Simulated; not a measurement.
Question: The nobelium ion No0.6+, 101.4 electrons, occupied as [Xe] 4f14 5d10 5f14 6s1.4 6p6 7s2 (fractional occupations, a model configuration). Method: Dirac Kohn-Sham, BLYP, spin-unpolarised, spherical densities, point nucleus; computed with a radial shooting solver on a logarithmic mesh with Libxc functionals. Some entries of the table are withheld. Estimate them.

orbital  occ.  eigenvalue (hartree)  <r> (bohr)
1s1/2       2                   (1)     0.01157
2s1/2       2             -1072.573     0.04770
2p1/2       2             -1036.745         (2)
2p3/2       4             -797.8227         (3)
3s1/2       2                   (4)      0.1251
3p1/2       2                   (5)      0.1168
3p3/2       4                   (6)      0.1377
3d3/2       4             -182.5427      0.1180
3d5/2       6             -171.8841      0.1240
4s1/2       2             -75.29897         (7)
4p1/2       2             -67.85742      0.2665
4p3/2       4             -52.37317      0.3061
4d3/2       4             -41.00069      0.2992
4d5/2       6             -38.29301      0.3103
4f5/2       6             -23.30347      0.2921
4f7/2       8             -22.54248      0.2974
5s1/2       2             -17.58187      0.5453
5p1/2       2             -14.48920      0.5609
5p3/2       4             -10.40819      0.6439
5d3/2       4              -5.98059      0.7007
5d5/2       6              -5.38390      0.7288
6s1/2     1.4              -2.59626       1.202
6p1/2       2                   (8)       1.338
6p3/2       4                   (9)       1.628
5f5/2       6              -0.51423       1.022
5f7/2       8              -0.42699       1.062
7s1/2       2              -0.30313       3.387

Answer: 
(1) 1s1/2 eigenvalue (hartree): -5513.076
(2) 2p1/2 <r> (bohr): 0.03802
(3) 2p3/2 <r> (bohr): 0.04974
(4) 3s1/2 eigenvalue (hartree): -279.3026
(5) 3p1/2 eigenvalue (hartree): -263.1855
(6) 3p3/2 eigenvalue (hartree): -206.6490
(7) 4s1/2 <r> (bohr): 0.2695
(8) 6p1/2 eigenvalue (hartree): -1.67098
(9) 6p3/2 eigenvalue (hartree): -1.04740

Cost: the calculation behind this took 0.36 s (wall time) on one thread (processor not recorded).
